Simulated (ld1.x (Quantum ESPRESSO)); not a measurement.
## vanadium (V) ultrasoft: all-electron and pseudo phase curves

ld1.x (Quantum ESPRESSO) 7.5 input, shortened:

```
&input
   title='V', zed=23., rel=1, dft='PZ', iswitch=3,
   config='[Ar] 3d3 4s0 4p0'
 /
 &inputp
   pseudotype=3, tm=.true., lloc=-1, rcloc=0.95,
   nlcc=.true., new_core_ps=.true., rcore=0.55,
   which_augfun='PSQ', rmatch_augfun_nc=.true.
 /
6
3S  1  0   2.00   0.00  1.30  1.40  0.0
4S  2  0   0.00   0.00  1.30  1.40  0.0
3P  2  1   6.00   0.00  2.00  2.20  0.0
4P  3  1   0.00   0.00  2.00  2.20  0.0
3D  3  2   3.00   0.00  0.90  1.10  0.0
3D  3  2   0.00  -1.25  0.90  1.10  0.0
 &test
   configts(1)='3s2 3p6 3d3 4s0 4p0'
 /
```

The phase is arctan(r·u′/u) with u = r·R(r), unwrapped; energies in Ry, scanned from -8 to 5 Ry. A pole is an energy at which the radial function vanishes at the test radius. The pseudo phase is shifted by a multiple of π to meet the all-electron one at the reference energy, and phase errors are pseudo minus all-electron; the curves can meet again beyond the range given. Levels narrower than the energy grid can be missing from the lists of poles.

For each channel, where are the poles, and over which energies does the pseudopotential scatter like the atom?

```json
{"channel": "s", "radius (bohr)": "2.39", "reference energy (Ry)": "-1.31", "poles, all-electron": "-6.31, 1.86", "poles, pseudo": "-6.31, 1.86", "unbroken range about the reference energy with phases within 0.05 rad": "the whole range", "phase error 1 Ry above the reference energy (rad)": "+0.000"}
{"channel": "p", "radius (bohr)": "2.39", "reference energy (Ry)": "-0.95", "poles, all-electron": "-4.37, 2.88", "poles, pseudo": "-4.37, 2.38", "unbroken range about the reference energy with phases within 0.05 rad": "below 2.8", "phase error 1 Ry above the reference energy (rad)": "-0.017"}
{"channel": "d", "radius (bohr)": "2.39", "reference energy (Ry)": "-1.59", "poles, all-electron": "-1.28, 4.34", "poles, pseudo": "-1.28, 4.34", "unbroken range about the reference energy with phases within 0.05 rad": "the whole range", "phase error 1 Ry above the reference energy (rad)": "-0.000"}
```

Phases in the s channel:

```csv
E (Ry),all-electron,pseudo
-8.00,1.390,1.390
-7.76,1.385,1.385
-7.52,1.379,1.379
-7.28,1.371,1.371
-7.04,1.360,1.360
-6.80,1.341,1.341
-6.56,1.282,1.282
-6.32,-1.556,-1.556
-6.08,-1.728,-1.728
-5.84,-1.756,-1.756
-5.60,-1.772,-1.772
-5.36,-1.785,-1.784
-5.12,-1.796,-1.796
-4.88,-1.808,-1.808
-4.64,-1.820,-1.820
-4.40,-1.833,-1.833
-4.16,-1.848,-1.848
-3.92,-1.865,-1.865
-3.68,-1.884,-1.884
-3.44,-1.907,-1.907
-3.20,-1.935,-1.935
-2.96,-1.969,-1.969
-2.72,-2.012,-2.012
-2.48,-2.069,-2.069
-2.24,-2.146,-2.146
-2.00,-2.256,-2.256
-1.76,-2.422,-2.422
-1.52,-2.680,-2.680
-1.28,-3.063,-3.063
-1.04,-3.514,-3.514
-0.80,-3.887,-3.887
-0.56,-4.135,-4.135
-0.32,-4.295,-4.295
-0.08,-4.403,-4.403
0.16,-4.479,-4.479
0.40,-4.535,-4.535
0.64,-4.579,-4.579
0.88,-4.615,-4.614
1.12,-4.644,-4.644
1.36,-4.669,-4.669
1.60,-4.691,-4.691
1.84,-4.711,-4.710
2.08,-4.729,-4.729
2.32,-4.746,-4.745
2.56,-4.762,-4.762
2.80,-4.778,-4.777
3.04,-4.794,-4.793
3.28,-4.810,-4.809
3.52,-4.827,-4.826
3.76,-4.845,-4.843
4.00,-4.864,-4.862
4.24,-4.886,-4.883
4.48,-4.910,-4.907
4.72,-4.939,-4.934
4.96,-4.973,-4.967
```

The calculation behind this needed 1.7 s of wall time on one thread (processor not recorded).
